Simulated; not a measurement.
One change: `C=C(F)BS` becomes `C=C(F)CCl`.

PBE0-D4/def2-TZVP geometries, multiplicity 1. Each molecule was computed in one conformer, which needn't be the lowest.

```csv
property,`C=C(F)BS`
HOMO–LUMO gap (PBE/def2-TZVPP) / eV,3.82
size of the dipole moment (ωB97M-V/def2-TZVPP) / D,1.86
LUMO energy (PBE0/def2-TZVPP) / eV,-1.91
HOMO energy (B3LYP/def2-TZVPP) / eV,-7.52
HOMO energy (PBE/def2-TZVPP) / eV,-6.61
"ideal-gas entropy at 298 K and 1 bar (rigid rotor, harmonic PBE0-D4/def2-TZVP) / J/(mol·K)",321
```

(1) Give the same properties after the change, and the shifts. (Estimate.)

Results:

(1) The calculation gave: 
```json
{"property": "HOMO–LUMO gap (PBE/def2-TZVPP) / eV", "`C=C(F)CCl`": "5.08", "shift": "1.26"}
{"property": "size of the dipole moment (ωB97M-V/def2-TZVPP) / D", "`C=C(F)CCl`": "2.31", "shift": "0.45"}
{"property": "LUMO energy (PBE0/def2-TZVPP) / eV", "`C=C(F)CCl`": "-0.54", "shift": "1.37"}
{"property": "HOMO energy (B3LYP/def2-TZVPP) / eV", "`C=C(F)CCl`": "-7.64", "shift": "-0.12"}
{"property": "HOMO energy (PBE/def2-TZVPP) / eV", "`C=C(F)CCl`": "-6.64", "shift": "-0.03"}
{"property": "ideal-gas entropy at 298 K and 1 bar (rigid rotor, harmonic PBE0-D4/def2-TZVP) / J/(mol·K)", "`C=C(F)CCl`": "315", "shift": "-6"}
```

With PBE0 the HOMO falls by 0.12 eV and the LUMO rises by 1.37 eV, so the gap widens by about 1.49 eV. PBE moves the HOMO by -0.03 eV and ωB97M-V by -0.21 eV. Dipoles are sizes alone; their direction can turn.

B3LYP here is the variant with VWN-RPA as its local correlation; programs differ in this.

Positive LUMOs are unbound, so they and the gaps depend on the basis.

Wall times of runs on species here (9 atoms): PBE0-D4/def2-TZVPP single point (2 runs), 4.3 to 12 s each; B97M-V/def2-TZVPP single point (2 runs), 12 to 29 s each; wB97M-V/def2-TZVPP single point (2 runs), 17 to 31 s each; PBE0-D4/def2-TZVP relaxation (2 runs), 39 s to 2.5 min each; PBE0-D4/def2-TZVP vibrational analysis (2 runs), 2.9 to 6.2 min each. They ran on 2 threads of Arm Neoverse V1 or Intel Xeon at 2.5 GHz. The hosts were shared, so the times are rough. The program was a development build.
